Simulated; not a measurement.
A set of 12 reactions (group exchange), with CCSD(T)/CBS values in kJ/mol:

```json
{"reaction": "`CO[SiH2]S[SiH3]` + `BC` → `BC[SiH2]S[SiH3]` + CH₃OH", "ΔE": "84.1"}
{"reaction": "`C[Se][SiH2][Se]C` + `C#C` → `C#C[Se]C` + `C[Se][SiH3]`", "ΔE": "99.9"}
{"reaction": "`C=N[C](=C)[GeH3]` + `CC(=O)O` → `O=[C](O)[GeH3]` + `C=NC(=C)C`", "ΔE": "22.9"}
{"reaction": "`OBCCO` + `N=C[SiH3]` → `N=C([SiH3])BO` + `CCO`", "ΔE": "-9.9"}
{"reaction": "`[CH3][AlH][SiH2][SbH2]` + `[SiH3]CS` → `[SiH3][CH](S)[SbH2]` + `[CH3][AlH][SiH3]`", "ΔE": "78.2"}
{"reaction": "`[SiH3][GeH2][GeH2][SiH2][GeH3]` + `[SiH3][SiH2][SiH3]` → `[SiH3][SiH2][SiH2][GeH2][SiH2][GeH3]` + `[SiH3][GeH3]`", "ΔE": "12.0"}
{"reaction": "`S[SiH2]Cl` + `OC/C=C(/S)Cl` → `OC[SiH](S)Cl` + `C=C(S)Cl`", "ΔE": "-21.5"}
{"reaction": "`C=[C]([SiH3])[GeH3]` + `C[N]1[CH2][AlH]1` → `C[N]1[AlH][CH]1[SiH3]` + `C=[CH][GeH3]`", "ΔE": "-0.2"}
{"reaction": "`[CH3][GeH2][SeH]` + `[OH][GeH2][SH]` → `[OH][GeH]([SH])[SeH]` + `[CH3][GeH3]`", "ΔE": "-3.3"}
{"reaction": "`[OH][GeH2][SH]` + `CF` → `F[CH2][GeH2][SH]` + H₂O", "ΔE": "56.0"}
{"reaction": "`[OH][Ge]([OH])([OH])[Cl]` + `CNCF` → `[OH][GeH]([OH])[Cl]` + `CNC(O)F`", "ΔE": "85.1"}
{"reaction": "`C/C(F)=[CH]/[GeH3]` + `ClC(Br)Br` → `Cl[CH]([GeH3])Br` + `C/C(F)=C/Br`", "ΔE": "-5.8"}
```

Program: an electronic-structure code. Geometries: PBE0-D4/def2-TZVP. ΔE: electronic, gas phase. CCSD(T)/CBS is the MP2 limit (def2-TZVPP, def2-QZVPP) plus CCSD(T) − MP2 in def2-TZVPP, frozen cores. This one scheme is used for every species. Double bonds are as drawn, so ΔE can hold a change between cis and trans. Functionals use def2-TZVPP. Elements past krypton have def2 core potentials. For Br, Ge, Sb, Se outer-core shells are correlated without core-valence functions, which leaves a few kJ/mol of doubt a bond. Scalar relativity is left out up to krypton. One conformer a species, not always the lowest.

Question: Give the mean, mean absolute and largest difference (level minus CCSD(T)/CBS, kJ/mol) for: PBE-D4, r2SCAN-D4, PBE0-D4, ωB97M-V, B2PLYP, PBE, r2SCAN, PBE0, HF/def2-TZVPP, MP2/def2-TZVPP, SCS-MP2/def2-TZVPP, MP2/def2-QZVPP, HF/CBS(def2), MP2/CBS(def2). (Estimate.)

Answer: the program gave:
```tsv
level	mean	mean absolute	largest
PBE-D4	-2.7	5.6	15.3
r2SCAN-D4	-0.3	3.3	12.9
PBE0-D4	-1.5	4.1	14.2
ωB97M-V	-1.0	2.6	-6.9
B2PLYP	0.8	4.2	-12.8
PBE	-1.8	5.4	15.9
r2SCAN	0.0	3.4	12.9
PBE0	-0.6	4.5	14.7
HF/def2-TZVPP	4.2	9.3	30.6
MP2/def2-TZVPP	0.3	2.9	-7.7
SCS-MP2/def2-TZVPP	0.6	5.0	-12.6
MP2/def2-QZVPP	0.7	1.9	6.3
HF/CBS(def2)	4.3	9.7	31.9
MP2/CBS(def2)	1.0	1.5	5.9
```

The largest T1 diagnostic in the set is 0.015, for `O=[C](O)[GeH3]` (customary mark 0.02).

CCSD(T)/CBS is a level of theory with its own doubt, and the functionals carry their triple-zeta basis error, so these figures describe this set and don't rank the functionals.

Wall times of runs on species here (3 to 20 atoms): PBE-D4/def2-TZVPP single point (47 runs), 0.25 to 5.5 s each on 2 to 6 threads, plus one NVIDIA H100 GPU for 3 of the runs; r2SCAN-D4/def2-TZVPP single point (47 runs), 0.45 to 11 s each on 2 to 6 threads, plus one NVIDIA H100 GPU for 3 of the runs; CCSD(T)/def2-QZVPP single point (6 runs), 1.4 to 87 s each on 2 threads, plus one NVIDIA H100 GPU for 2 of the runs; wB97M-V/def2-TZVPP single point (47 runs), 0.55 to 26 s each on 2 to 6 threads, plus one NVIDIA H100 GPU for 3 of the runs; PBE0-D4/def2-TZVP relaxation (47 runs), 0.8 s to 2.2 min each on 2 to 6 threads, plus one NVIDIA H100 GPU for 4 of the runs; PBE0-D4/def2-TZVP vibrational analysis (33 runs), 0.8 s to 4.5 min each on 2 to 4 threads. They ran on various AMD EPYC, Arm Neoverse and Intel Xeon processors (where recorded). Some hosts and some GPUs were shared, so the times are rough. The program was a development build.
